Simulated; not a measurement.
Reactions of CH₃Cl₂InS (`C[S][In]([Cl])[Cl]`).

Calculated with an electronic-structure code (gas phase, PBE0-D4/def2-TZVP geometries, no zero-point term in ΔE). CBS: MP2 limit from def2 TZ/QZ plus the TZ coupled-cluster correction, frozen cores. This one scheme is used for every species, atoms too. No spin–orbit coupling; open shells (•) take unrestricted orbitals. Spin–orbit coupling would lower the free atoms: a little for C, Cl, S; strongly for In. def2 core potentials past Kr. Bonds to In are less sure, by a few kJ/mol each and by 10 to 20 or more in all where they break to atoms, as the def2 sets lack core-valence functions. One conformer a species, not always the lowest.

Question: Order these by ΔE at CCSD(T)/CBS, lowest first. (An estimate is asked.)
A. `C[S][In]([Cl])[Cl]` + `N[SiH](O)S` → `CS[SiH](N)O` + `[SH][In]([Cl])[Cl]`
B. `C[S][In]([Cl])[Cl]` + HCl → `[Cl][In]([Cl])[Cl]` + CH₃SH
C. `C[S][In]([Cl])[Cl]` + `[SiH3]N[SiH3]` → `[SiH3][N]([SiH3])[In]([Cl])[Cl]` + CH₃SH
D. `C[S][In]([Cl])[Cl]` → `[CH2]` (triplet) + `[SH][In]([Cl])[Cl]`
E. `C[S][In]([Cl])[Cl]` + `CSCN` → `CNCSC` + `[SH][In]([Cl])[Cl]`
F. `C[S][In]([Cl])[Cl]` + CH₃NH₂ → `C[NH][In]([Cl])[Cl]` + CH₃SH
G. `C[S][In]([Cl])[Cl]` → C• + 2 Cl• + 3 H• + In• + S•

Answer: B (-0.16 eV), A (-0.01 eV), E (+0.19 eV), C (+0.57 eV), F (+0.77 eV), D (+4.36 eV), G (+26.18 eV).

Largest T1 diagnostic: 0.015, for In•.

Wall times of runs on species here: PBE0-D4/def2-TZVP vibrational analysis (12 runs), 1.5 s to 3.2 min each. They ran on 2 to 4 threads of various AMD EPYC, Arm Neoverse and Intel Xeon processors (where recorded), plus one NVIDIA H100 GPU for one of the runs. Some shared hosts and GPUs; development build.
